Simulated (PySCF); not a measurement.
Isomers C$_{7}$H$_{6}$N$_{2}$:

A. `InChI=1S/C7H6N2/c1-2-6(5-8)9-7-3-4-7/h1,7H,3-4H2/b9-6+`
B. `InChI=1S/C7H6N2/c1-9-7-3-2-6(4-7)5-8/h2-4,7H,1H2/t7-/m1/s1`
C. `c1c(C#C)c(C)cnn1`

Spectrum 1. ¹³C{¹H} NMR (computed): δ 156.5 (CH), 155.9 (CH), 143.4 (C), 124.5 (C), 101.2 (CH), 83.6 (C), 20.0 (CH3).

Spectrum 2. ¹³C{¹H} NMR (computed): δ 160.9 (CH), 157.3 (CH2), 146.7 (CH), 143.6 (CH), 120.9 (C), 120.4 (C), 84.1 (CH).

Spectrum 3. ¹³C{¹H} NMR (computed): δ 125.6 (C), 120.4 (C), 95.9 (CH), 78.1 (C), 45.0 (CH), 20.2 (CH2).

Level of theory: coordinates at the GFN2-xTB level, PBE0/pcSseg-1 with gauge-including orbitals, in PySCF 2.14.0 with density-fitted response routines (no relativistic terms, one conformer, gas phase, equivalent nuclei averaged).

Chemical shifts δ = σref − σ; TMS for ¹³C, all at this level. Shifts are as computed. Against solution values, carbons near 30 ppm lie about +3 ppm off and those near 130 ppm about +5 ppm. Of 1211 compounds with measured shifts, 218 miss one by over three times the rms of a fit or turn the order of signals round; such compounds aren't used in these exercises.

Q: Which spectrum belongs to which compound?

A: 1–C, 2–B, 3–A.

- Spectrum 1 (C): 7 ¹³C signals; δC 156.5 is an aromatic CH next to a ring nitrogen; δC 155.9 is an aromatic CH next to a ring nitrogen.
- Spectrum 2 (B): 7 ¹³C signals; δC 160.9 is an alkene CH; δC 146.7 is an alkene CH.
- Spectrum 3 (A): 6 ¹³C signals; δC 120.4 is a nitrile carbon; δC 95.9 is a terminal alkyne carbon.

Time and hardware: 3 timed runs behind this (PBE0/pcSseg-1 NMR shielding; inputs of 15 atoms) needed 22 to 58 s of wall time each, on one thread of Arm Neoverse N1 (where recorded). Some hosts were shared with other jobs, which can slow a run.
